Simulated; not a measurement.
Reactions of `C=C(C)CO`.

Gas-phase electronic energies from the program, PBE0-D4/def2-TZVP geometries. CCSD(T)/CBS is the MP2 limit (def2-TZVPP, def2-QZVPP) plus CCSD(T) − MP2 in def2-TZVPP, frozen cores. This one scheme is used for every species. Elements past krypton have def2 core potentials. For Sn outer-core shells are correlated without core-valence functions, which leaves a few kJ/mol of doubt a bond. Each species was taken in one conformer, which may not be the lowest.

Task: Order these by ΔE at CCSD(T)/CBS, lowest first. (Estimate.)
A. `C=C(C)CO` + H₂ → `C=CC` + CH₃OH
B. `C=C(C)CO` + `[CH3][AlH2]` → `C=[C](C)[AlH][CH3]` + CH₃OH
C. `C=C(C)CO` + `[Cl][SnH3]` → `O[CH2][SnH2][Cl]` + `C=CC`
D. `C=C(C)CO` + `O[SiH2]S` → `OCO[SiH2]S` + `C=CC`

Result: A (-35.1 kJ/mol), B (-21.6 kJ/mol), C (+7.4 kJ/mol), D (+29.0 kJ/mol).

Largest T1 diagnostic: 0.012, for `OCO[SiH2]S`.

Wall-clock times of runs on species here: CCSD(T)/def2-QZVPP single point (3 runs), 0.15 s to 6.2 min each. They ran on 2 threads (processor not recorded). Development build of the program.
